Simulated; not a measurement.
`C[O][Ga]([F])[F]` → `[CH2]` (triplet) + `[OH][Ga]([F])[F]` at 500 K and 1 bar (formal loss of a carbene).

Calculated with an electronic-structure code (gas phase, PBE0-D4/def2-TZVP geometries, no zero-point term in ΔE). CCSD(T)/CBS is the MP2 limit (def2-TZVPP, def2-QZVPP) plus CCSD(T) − MP2 in def2-TZVPP, frozen cores. This one scheme is used for every species. Triplets are unrestricted, without spin–orbit coupling. For Ga outer-core shells are correlated without core-valence functions, which leaves a few kJ/mol of doubt a bond. Scalar relativity is left out up to krypton. Each species was taken in one conformer, which may not be the lowest.

```tsv
species	CCSD(T)/CBS energy (Eh)	H − E (kJ/mol)	S (J/(mol·K))
`C[O][Ga]([F])[F]`	-2238.65049	163.6	414.7
`[CH2]` (triplet)	-39.09499	62.7	213.9
`[OH][Ga]([F])[F]`	-2199.41346	80.0	355.7
```

H − E and S are ideal-gas, rigid-rotor, harmonic terms from PBE0-D4/def2-TZVP, for one conformer and one mirror image of each species, with the whole ground term of open shells counted as degenerate. 1 Eh = 2625.50 kJ/mol, R = 8.31446 J/(mol·K).

Task: By hand: ΔE, ΔH, ΔS and ΔG.

Result: ΔE = (-39.09499) + (-2199.41346) − (-2238.65049) = 0.14204 Eh = 372.9 kJ/mol. Δ(H − E) = 62.7 + 80.0 − 163.6 = -20.9, so ΔH = 352.0 kJ/mol. ΔS = 213.9 + 355.7 − 414.7 = 154.9 J/(mol·K). ΔG = 352.0 − 500 × (154.9)/1000 = 274.6 kJ/mol.

Task: By hand: the equilibrium constant, and the temperature at which ΔG would vanish if ΔH and ΔS stayed fixed.

Result: log₁₀ K = −ΔG/(RT ln 10) = -28.7. ΔG = 0 at ΔH/ΔS = 2272 K.

The number of gas molecules changes by +1, which sets the sign of ΔS. A doubt of 5 kJ/mol in ΔE shifts log₁₀ K by 0.5 here. Other conformers and mirror images would add mixing entropy, several J/(mol·K) or more a flexible species. Modes under 60 cm⁻¹, often nearly free rotors, make the harmonic entropy too high. A triplet takes part, so the spin changes. These are equilibria of isolated gas molecules and say nothing of rates. Largest T1 diagnostic: 0.015 (customary marks: 0.02 for closed shells, 0.045 for open ones).

Wall times of runs on species here (3 to 8 atoms): PBE0-D4/def2-TZVPP single point (3 runs), 0.5 to 7 s each on 2 to 4 threads; CCSD(T)/def2-QZVPP single point, 5.5 s on 2 threads; PBE0-D4/def2-TZVP relaxation (3 runs), 2.4 s to 2 min each on 2 to 4 threads; MP2/def2-QZVPP single point (2 runs), 6.5 to 46 s each on 4 threads; CCSD(T)/def2-TZVPP single point (3 runs), 1 s to 3.3 min each on 2 to 4 threads; PBE0-D4/def2-TZVP vibrational analysis (3 runs), 1.9 s to 5.2 min each on 2 to 4 threads. They ran on AMD EPYC 7R13 or Arm Neoverse V1 (where recorded). Some hosts were shared with other jobs. The program was a development build.
